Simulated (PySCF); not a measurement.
What settings do to a single point of PbCl2

The sound run of PbCl2 (singlet) uses PySCF 2.14.0, RKS PBE0, Pb def2-SVP with ECP60, Cl def2-SVP; non-relativistic Hamiltonian with scalar-relativistic core potentials where named; density fitting; no spin-orbit coupling, grid (50, 194), threshold 1e-8 Eh and 55 cycles, at the relaxed geometry:

```xyz
3

Pb    0.0000    0.0000   -0.6289
Cl    1.8962    0.0000    0.9743
Cl   -1.8962    0.0000    0.9743
```

There Pb1 has a Mulliken charge of 0.72 e and the dipole about the centre of mass is 4.52 D. Each run below changes one thing and starts from free metal ions and neutral atoms unless it says otherwise; with 55 cycles, smearing, a level shift and second-order steps follow where DIIS fails, and their cycles count. Energy shifts count from the sound run.

```json
{"change": "threshold 1e-06", "outcome": "converged", "cycles": "9", "energy shift (eV)": "0.0000", "largest force component (eV/Å)": "0.00", "charge on Pb1 (e)": "0.72", "dipole about the centre of mass (D)": "4.52"}
{"change": "all coordinates × 1.05", "outcome": "converged", "cycles": "10", "energy shift (eV)": "0.16", "largest force component (eV/Å)": "1.62", "charge on Pb1 (e)": "0.76", "dipole about the centre of mass (D)": "5.33"}
```

Q: One further run converged with energy shift (eV) 0.0267, largest force component (eV/Å) 0.03, charge on Pb1 (e) 0.72, dipole about the centre of mass (D) 4.52. Which change was it?
A. Cl3 put 1.1 Å from Pb1, limit 80 cycles
B. grid (40, 110)
C. cycle limit 8

A: B.

Q: And the other changes listed?

A: 
```
                                 change        outcome  cycles  energy shift (eV)  largest force component (eV/Å)  charge on Pb1 (e)  dipole about the centre of mass (D)
                          cycle limit 8  not converged       8                  –                               –                  –                                    –
Cl3 put 1.1 Å from Pb1, limit 80 cycles      converged      10             132.70                          412.12               0.26                                 5.06
```

Unsound on purpose, so not properties of the compound: Cl3 put 1.1 Å from Pb1, limit 80 cycles.

Forces carry noise of the integration grid, about 0.01 to 0.03 eV/Å.

Timing: 7 timed runs behind this (inputs of 3 atoms; 1 unconverged or failed) lasted 0.4 to 5.6 s of wall time each (median 1.1 s), on 2 threads of Arm Neoverse V1. The hosts were shared with other jobs.
